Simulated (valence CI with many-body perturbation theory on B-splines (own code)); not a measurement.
Results of a calculation; reference values are marked as such.
## Hyperfine factors and g values of Og XLVII

Level of theory: configuration interaction combined with many-body perturbation theory (CI+MBPT): four valence electrons over a frozen Dirac-Fock core [Xe] 4f14, radial functions for each j: 9 s, 9 p, 10 d, 8 f, 5 g, 3 h, 1 i, with the one-electron correlation potential Σ1 (screened to all orders), the two-electron term Σ2, the three-electron term Σ3, Breit, model QED; selected single and double excitations, second order for the rest (own B-spline code, finite nucleus).

The last digits are not significant, and no measured levels were compared; by estimate large intervals hold to a few tenths of a per cent, small ones and those within an open d or f shell to about a per cent. The list stops below the first excitations out of the core. Only levels of the ground parity were solved; by the run's estimate the other parity begins above the list, which can be wrong where configurations are misplaced. The start configuration was taken from a lighter ion of the sequence.

A/g_I is the dipole constant over the nuclear g factor μ/I (μ in nuclear magnetons, uniformly magnetised nucleus), B/Q the quadrupole constant per barn. Both hold the static response of the core; the bare values leave it out. Large factors of s and p1/2 electrons are usually good to 5 to 10 %; those of open d and f shells near neutrality can be off by tens of per cent, and small factors of p3/2, d and f electrons come from cancelling terms and can be off by a factor of two or in sign, in half-filled shells by more. B is blank for J = 1/2, where it vanishes, and for nearly pure S terms. Energies count from the lowest level. Levels with J = 0 are left out.

Levels are named by their leading jj configuration (3d3/2^4 stands for four electrons in 3d with j = 3/2), which in mixed levels can hold well under half, so a name can repeat and another be missing. Letters in brackets count levels of one name in rising energy.

```csv
Level,E (cm⁻¹),g,A/g_I (MHz),A/g_I bare,B/Q (MHz/b),B/Q bare
(5d3/2^3 5d5/2) J=1,419560,1.496,-13800,-7370,8110,6980
(5d3/2^3 5d5/2) J=4,457180,1.052,26000,30300,-5130,-7100
(5d3/2^3 5d5/2) J=2,466380,1.171,15400,20300,43100,39700
(5d3/2^3 5d5/2) J=3,474520,1.091,22700,27400,32800,29500
(5d3/2^2 5d5/2^2) J=2 [a],862740,1.356,-2680,2310,17800,16400
(5d3/2^2 5d5/2^2) J=4 [a],876440,1.134,18800,23600,-19700,-19600
(5d3/2^2 5d5/2^2) J=3 [a],879700,1.200,12400,17300,6440,5670
(5d3/2^2 5d5/2^2) J=5,892460,1.086,22600,26800,26500,23500
(5d3/2^2 5d5/2^2) J=6,903780,1.066,24600,29000,34500,30500
(5d3/2^2 5d5/2^2) J=1,905650,1.024,29300,34000,7180,6250
(5d3/2^2 5d5/2^2) J=3 [b],912440,1.040,27600,32100,4600,4130
(5d3/2^2 5d5/2^2) J=4 [b],918640,1.036,27100,31000,-2790,-1700
(5d3/2^2 5d5/2^2) J=2 [b],921340,1.066,24600,28800,20400,18700
(5d3/2^2 5d5/2^2) J=2 [c],956800,0.958,34900,39100,-7590,-7460
(5d3/2^2 5d5/2^2) J=4 [c],970710,1.170,15400,20400,52500,47900
(5d3/2^2 5d5/2^2) J=2 [d],1008300,1.076,24300,28900,-27100,-24300
```

Timing: the run behind this took 3.3 min (wall time) on one thread of AMD EPYC 7R43 (Zen 3). The host was shared with other jobs, which can slow a run.
